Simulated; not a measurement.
All-electron atom: U+ in [Rn] 5f3 7s2 (the NIST ground configuration). Method: scalar-relativistic Kohn-Sham, BLYP, spin-polarised, spherical densities, finite nucleus; open shells are filled with parallel spins first (spin-orbit coupling, left out, can overturn this in heavy ions); Fermi nuclear charge, rms radius 5.8571 fm; computed with a radial shooting solver on a logarithmic mesh with Libxc functionals.

Normalised radial functions P(r) = r R(r), r in bohr:

r,6s down,7s up,5f down
0.001661,0.0892,0.0332,0.0000
0.002269,0.1044,0.0389,0.0000
0.003125,0.1187,0.0442,0.0000
0.004304,0.1285,0.0478,0.0000
0.00588,0.1286,0.0479,0.0000
0.008097,0.1120,0.0417,0.0001
0.01106,0.0721,0.0268,0.0002
0.01523,0.0027,0.0010,0.0005
0.02098,-0.0884,-0.0329,0.0016
0.02866,-0.1698,-0.0632,0.0045
0.03947,-0.1907,-0.0710,0.0125
0.05392,-0.0952,-0.0353,0.0319
0.07425,0.1105,0.0413,0.0755
0.1023,0.2699,0.1004,0.1579
0.1397,0.1614,0.0595,0.2764
0.1924,-0.2052,-0.0772,0.3948
0.2649,-0.3720,-0.1373,0.4086
0.3619,0.0190,0.0116,0.2192
0.4984,0.5249,0.1951,-0.1773
0.6809,0.3204,0.0986,-0.6005
0.9377,-0.5013,-0.2116,-0.8485
1.291,-0.9932,-0.2941,-0.8250
1.764,-0.7878,0.0232,-0.6302
2.43,-0.3366,0.4556,-0.3888
3.346,-0.0769,0.6167,-0.1966
4.571,-0.0088,0.4549,-0.0801
6.295,-0.0004,0.1923,-0.0226
8.6,0.0000,0.0442,-0.0040
11.84,0.0000,0.0043,-0.0003

6s down: eigenvalue -54.050 eV, 5 radial nodes at r = 0.0154, 0.0633, 0.163, 0.358, 0.779 bohr, <r> = 1.47 bohr, 90 % of the charge inside 2.09 bohr. 7s up: eigenvalue -9.915 eV, 6 radial nodes at r = 0.0154, 0.0632, 0.162, 0.356, 0.757, 1.74 bohr, <r> = 3.67 bohr, 90 % of the charge inside 5.27 bohr. 5f down (empty): eigenvalue -9.531 eV, 1 radial node at r = 0.438 bohr, <r> = 1.49 bohr, 90 % of the charge inside 2.44 bohr.

The calculation behind this needed 0.44 s of wall time on one thread (processor not recorded).
